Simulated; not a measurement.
Values are calculated unless marked as measured or tabulated.
Species: the thallium ion Tl54+. Configuration: [Ar] 3d9. Code: a radial shooting solver on a logarithmic mesh with Libxc functionals. Model: Dirac Kohn-Sham, PBEsol, spin-unpolarised, spherical densities, finite nucleus; open shells are shared between the two j in proportion to 2j + 1; Fermi nuclear charge, rms radius 5.4759 fm.

Spin-orbit splittings of the eigenvalues, e(l+1/2) - e(l-1/2), with zeta = 2 splitting/(2l+1) and mean radii in bohr:

| shell | occ. | splitting (eV) | zeta (eV) | <r> j=l-1/2 | <r> j=l+1/2 |
|---|---|---|---|---|---|
| 2p | 6 | 2078 | 1385 | 0.05572 | 0.06444 |
| 3p | 6 | 490.8 | 327.2 | 0.1627 | 0.1772 |
| 3d | 9 | 107.4 | 42.98 | 0.1532 | 0.1576 |

Run time: the run behind this needed 0.05 s of wall time on one thread (processor not recorded).
